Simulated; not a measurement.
Sum of <r^2> over all electrons (bohr^2) across the periodic table, neutral atoms in their NIST ground configurations, period by period with the f blocks last; some elements are not shown. Calculated with a radial shooting solver on a logarithmic mesh with Libxc functionals: scalar-relativistic Kohn-Sham, r2SCAN, spin-polarised, spherical densities, finite nucleus; open shells are filled with parallel spins first (spin-orbit coupling, left out, can overturn this in heavy ions); meta-GGA in the generalised Kohn-Sham scheme; Fermi nuclear charge, rms radius of each element as measured or else 0.836 A^(1/3) + 0.57 fm.

He 2.44
Li 18.0  Be 16.9  B 16.0  C 14.0  N 12.3  O 11.5  F 10.5  Ne 9.62
Mg 28.4  Al 32.6  Si 31.7  P 30.0  S 29.0  Cl 27.5  Ar 25.9
K 47.8  Ca 53.6  Sc 50.5  Ti 47.6  V 45.1  Cr 36.7  Mn 40.9  Fe 38.8  Co 37.0  Ni 35.4  Cu 30.9  Zn 32.7  Ga 39.1  Ge 40.3  As 40.1  Se 40.4  Br 39.8  Kr 38.9
Rb 62.6  Sr 70.7  Zr 66.4  Nb 57.2  Mo 54.6  Tc 59.5  Ru 51.9  Rh 50.4  Pd 44.4  Ag 47.7  Cd 50.3  In 58.0  Sn 60.2  Sb 60.7  Te 61.5  I 61.3  Xe 60.7
Cs 88.0  Ba 98.6  Lu 74.2  Hf 72.6  Ta 70.9  W 69.3  Re 67.9  Os 66.3  Ir 64.9  Pt 60.5  Au 59.3  Hg 60.8  Tl 69.8  Pb 72.8  Bi 74.1  Po 75.7  At 76.0  Rn 75.9
Fr 100  Ra 111  Lr 102  Rf 87.7  Db 86.3  Sg 84.9  Bh 83.5  Hs 82.6
La 96.8  Ce 94.5  Pr 91.7  Pm 87.7  Sm 85.8  Eu 84.1  Gd 83.4  Dy 78.9  Ho 77.3  Er 75.8  Tm 74.3  Yb 72.9
Ac 112  Th 111  Pa 108  U 105  Np 103  Pu 99.2  Am 97.3  Cm 98.0  Bk 93.6  Cf 91.7  Es 90.0  Fm 88.4  Md 86.8  No 85.3

Time and hardware: 103 timed runs behind this took 0.07 to 3.5 s of wall time each (median 0.21 s), on one thread (processor not recorded).
